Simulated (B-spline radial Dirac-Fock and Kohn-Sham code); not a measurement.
**Sg⁹⁸⁺: scattering cross sections and density moments**

System: seaborgium as Sg⁹⁸⁺, 1s2 2s2 2p4 (predicted ground configuration).

Method: Dirac-Fock orbitals of the configuration average with a finite nucleus. Computed with an atomic code on a B-spline grid.

| Property | Result |
| --- | --- |
| Sum of ⟨r⟩ | 0.2785 bohr |
| Sum of ⟨r²⟩ | 0.01400 bohr² |
| Sum of ⟨1/r⟩ | 544.73 per bohr |
| Langevin diamagnetic susceptibility | -0.0111 × 10⁻⁶ cm³/mol |
| Lamb shielding (α²/3)Σ⟨1/r⟩ | 9669 ppm |

Coherent scattering is the Thomson cross section weighted by f₀², without anomalous dispersion; incoherent scattering is Klein-Nishina weighted by S. The Lamb formula is the non-relativistic shielding expression. Electron correlation is left out. A dash stands where the photon energy is too low for the impulse approximation behind that column.

```csv
hν (keV),coherent (b),incoherent (b),incoherent per electron (b)
1,42.57,–,–
5,42.49,–,–
10,42.22,–,–
17.4793,41.51,–,–
30,39.56,–,–
100,22.66,–,–
500,2.581,1.827,0.228
1000,0.7888,1.517,0.190
```

Incoherent scattering overtakes coherent scattering between 500 and 1000 keV.
